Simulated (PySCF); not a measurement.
Screening by computed properties: pick the candidate that meets the target.

Each SMILES stands for a single optimised conformer of the isolated species, non-relativistic unless stated; the electronic structure was computed with PySCF and density fitting.

Dipoles, sizes and rotational constants follow the conformer. The torsions of the flexible species, by atom-mapped SMILES:
- `[CH2:1]=[CH:2][O:3][CH:4]=[O:5]`: C1–C2–O3–C4 -179°, C2–O3–C4–O5 -1°
- `[H]/[N:9]=[CH:8]/[c:7]1[c:3]([C:2]#[N:1])[cH:4][se:5][n:6]1`: N6–C7–C8–N9 180°
- `[CH2:1]=[CH:2][C:3](=[O:4])[OH:5]`: C1–C2–C3–O4 0°, H–O5–C3–C2 180°

Task: Wanted: electronic spatial extent ⟨r²⟩ about the centre of nuclear charge above 500 bohr² (B3LYP/def2-SVPD) and lowest singlet excitation below 4.5 eV (TDDFT B3LYP/def2-SVPD), at PBE0-D3(BJ)/def2-SVP geometries. Which candidate meets both?
A. `[H]/N=C/C1=N[Se]C=C1C#N`
B. `C(=O)OC=C`
C. `C=CC(=O)O`
D. `C[AsH2+][AlH3-]`

Result: A. Computed values:
```
                species  electronic spatial extent ⟨r²⟩ about the centre of nuclear charge  lowest singlet excitation
              C=CC(=O)O                                                          396 bohr²                    4.77 eV
              C(=O)OC=C                                                          435 bohr²                    5.65 eV
        C[AsH2+][AlH3-]                                                          608 bohr²                    5.97 eV
[H]/N=C/C1=N[Se]C=C1C#N                                                         1631 bohr²                    4.24 eV
```

Task: Wanted: smallest rotational constant between 2.5 GHz and 3 GHz (PBE0-D3(BJ)/def2-SVP) and static isotropic polarisability below 90 au (B3LYP/def2-SVPD), at PBE0-D3(BJ)/def2-SVP geometries. Which candidate meets both?
A. `C[AsH2+][AlH3-]`
B. `C(=O)OC=C`
C. `[H]/N=C/C1=N[Se]C=C1C#N`
D. `C=CC(=O)O`

Result: B. Computed values:
| species | smallest rotational constant | static isotropic polarisability |
| --- | --- | --- |
| [H]/N=C/C1=N[Se]C=C1C#N | 0.603 GHz | 104.0 au |
| C[AsH2+][AlH3-] | 2.161 GHz | 82.2 au |
| C(=O)OC=C | 2.764 GHz | 47.5 au |
| C=CC(=O)O | 3.093 GHz | 45.8 au |

Wall-clock times with 9 to 12 atoms in the input: PBE0-D3(BJ)/def2-SVP geometry optimisation (4 runs), 23 s to 2 min each; TDDFT B3LYP/def2-SVPD (4 runs), 32 to 94 s each. They ran on one thread of Arm Neoverse N1 (where recorded). The times give a sense of scale, and aren't a controlled comparison. Some hosts were shared with other jobs, which can slow a run.
